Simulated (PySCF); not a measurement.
[PySCF 2.14: NMR shieldings at PBE0/pcSseg-1/GIAO; geometry from GFN2-xTB; gas phase; one conformer; averaged over atoms made equivalent by symmetry, fast rotation or ring inversion; non-relativistic]

References, each an isolated molecule treated in the same way: TMS for ¹H (σ = 31.72 ppm) and ¹³C (σ = 186.93 ppm). Shifts are as computed. Against solution values, carbons near 30 ppm lie about +3 ppm off and those near 130 ppm about +5 ppm. Of 1211 compounds with measured shifts, 218 miss one by over three times the rms of a fit or turn the order of signals round; such compounds aren't used in these exercises.

(1) Order these molecules by the shift of their most deshielded carbon, lowest δ first.
A. C=Cc1pcoc1C
B. C#Cc1pc(C)oc1C1CC1
C. COc1cccpc1

(2) Order these molecules by the shift of their most deshielded carbon-bound hydrogen, lowest δ first.
A. CC(=O)[C@@H]1C[C@]1([SiH3])OC=O
B. COc1cccpc1
C. C#Cc1pc(C)oc1C1CC1

(3) How many ¹³C and ¹H signals does each give (equivalence by symmetry and fast rotation, but not about amide C–N or C=N bonds)? `CC(=O)[C@@H]1C[C@]1([SiH3])OC=O`, `COc1cccpc1`, `C#Cc1pc(C)oc1C1CC1`, `C=Cc1pcoc1C`

Answers

(1) C (168.4 ppm, aromatic carbon bearing oxygen), A (186.4 ppm, aromatic CH next to the ring oxygen), B (201.8 ppm, substituted aromatic carbon next to the ring oxygen).

(2) C (3.14 ppm, hydrogen on a terminal alkyne carbon), A (7.92 ppm, hydrogen on an ester carbonyl carbon), B (8.75 ppm, hydrogen on an aromatic CH).

(3) CC(=O)[C@@H]1C[C@]1([SiH3])OC=O: 6 C, 6 H; COc1cccpc1: 6 C, 5 H; C#Cc1pc(C)oc1C1CC1: 8 C, 5 H; C=Cc1pcoc1C: 6 C, 5 H.

Time and hardware: 4 timed runs behind this (PBE0/pcSseg-1 NMR shielding; inputs of 15 to 20 atoms) took 16 s to 2.6 min of wall time each, on one thread of various AMD EPYC, Arm Neoverse and Intel Xeon processors (where recorded). Some hosts were shared with other jobs.
